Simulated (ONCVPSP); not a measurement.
# Cm: ONCV pseudisation with PBE, scalar-relativistic reference atom.

```json
{
 "Element": "curium (Cm)",
 "Generator": "ONCVPSP 4.0.1",
 "Type": "optimised norm-conserving Vanderbilt (ONCV)",
 "Functional": "PBE",
 "Relativity": "scalar-relativistic",
 "Frozen core": "[Xe] 4f14 5d10 5f7",
 "Valence charge": "11",
 "Reference configuration": "6s2 6p6 6d1 7s2",
 "Partial waves": "6s+7s: rc 2.40 bohr, ncon 4, nbas 8, qcut 5.1 1/bohr, 2 projectors; 6p: rc 1.65 bohr, ncon 4, nbas 8, qcut 4.1 1/bohr, 1 projector; 6d: rc 2.40 bohr, ncon 4, nbas 8, qcut 3.4 1/bohr, 2 projectors, debl 1.1 Ha",
 "Local potential": "polynomial inside 1.20 bohr (lpopt 5, dvloc0 -1 Ha)",
 "Core correction": "Teter function, fcfact 4.2, rcfact 1.5"
}
```

Poles of the logarithmic derivatives, all-electron (AE) and pseudo (PS). s: poles at -2.0, 2.7 (AE) and -2.0, 2.6 (PS) Ha. p: poles at 1.7 (AE) and -2.9, 1.7 (PS) Ha. d: poles at 1.0 (AE) and 1.0, 3.1 (PS) Ha. Test radii: s 2.43, p 1.68, d 2.43 bohr.

- Cutoffs needed: 64 Ha and 76 Ha (the cutoffs (Ha) at which the residual kinetic energy of the hardest occupied pseudo-wave falls to 1 and 0.1 mHa per electron)
- Ghost test: ghosts flagged at negative energy: s at -151.3 eV, p at -79.0 eV; GHOST(+) flagged for d at 86.2 eV; a true bound ghost makes a file unfit for plane-wave use
- Configuration tests: 2 of 4 tests not solved or not reliable
- rms error of d²Exc/dni dnj: 7.68 mHa without and 0.79 mHa with the model core

Time and hardware: the ONCVPSP run behind this took 4.1 s of wall time on one thread (processor not recorded).
